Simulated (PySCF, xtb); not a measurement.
B(H)(Cl)2(MeCN) (C2H4BCl2N), SMILES CC#N.ClBCl (of its parts, which are bonded in the computed structure), neutral, multiplicity 1.

Harmonic wavenumbers (cm⁻¹) from GFN2-xTB (xtb 6.7.1) at its own minimum, in rising order: 30, 61, 86, 197, 270, 300, 381, 390, 555, 559, 676, 946, 961, 979, 987, 1070, 1354, 1382, 1382, 2389, 2560, 3003, 3006, 3011.

Question: What does PBE-D3(BJ)/def2-SVP (PySCF) give at its own minimum? (The exact figures need the calculation; the answer reports its results.)

Answer: 26, 68, 98, 213, 268, 308, 424, 463, 617, 658, 729, 986, 988, 993, 1004, 1010, 1328, 1376, 1376, 2373, 2488, 2983, 3083, 3085. Paired by order, the mean absolute difference is 35 cm⁻¹ and the zero-point energies are 37.9 and 38.5 kcal/mol.
